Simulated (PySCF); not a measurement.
Nuclear repulsion and electron count by hand

System: C$_{2}$H$_{2}$N, doublet, geometry from GFN2-xTB. Level: BHANDHLYP/def2-SVPD in PySCF. Sums are taken with unrounded values, so a last digit can differ.

Coordinates (Å):

```
atom         x         y         z
----  --------  --------  --------
C1     0.00334  -0.16861  -1.16204
C2    -0.00051   0.02587   0.17832
N3    -0.00381   0.19282   1.32888
H4     0.93232  -0.24906  -1.69690
H5    -0.92256  -0.24425  -1.70292
```

Task: Work out the nuclear repulsion energy and the numbers of alpha and beta electrons.

Result: In atomic units each pair adds Z_i Z_j / r_ij, with r in bohr (1 bohr = 0.529177 Å).
| pair | r (Å) | r (bohr) | Z_i Z_j | term (Eh) |
|---|---|---|---|---|
| C1-C2 | 1.3544 | 2.5595 | 36 | 14.0655 |
| C1-N3 | 2.5170 | 4.7565 | 42 | 8.8301 |
| C1-H4 | 1.0750 | 2.0314 | 6 | 2.9536 |
| C1-H5 | 1.0750 | 2.0314 | 6 | 2.9536 |
| C2-N3 | 1.1626 | 2.1970 | 42 | 19.1169 |
| C2-H4 | 2.1124 | 3.9918 | 6 | 1.5031 |
| C2-H5 | 2.1124 | 3.9918 | 6 | 1.5031 |
| N3-H4 | 3.1980 | 6.0433 | 7 | 1.1583 |
| N3-H5 | 3.1980 | 6.0433 | 7 | 1.1583 |
| H4-H5 | 1.8549 | 3.5053 | 1 | 0.2853 |
The sum is 53.5278 Eh; PySCF gives 53.5278 Eh. The atomic numbers add up to 21, so at charge +0 there are 21 electrons; multiplicity 2 means 1 unpaired, so 11 alpha and 10 beta.
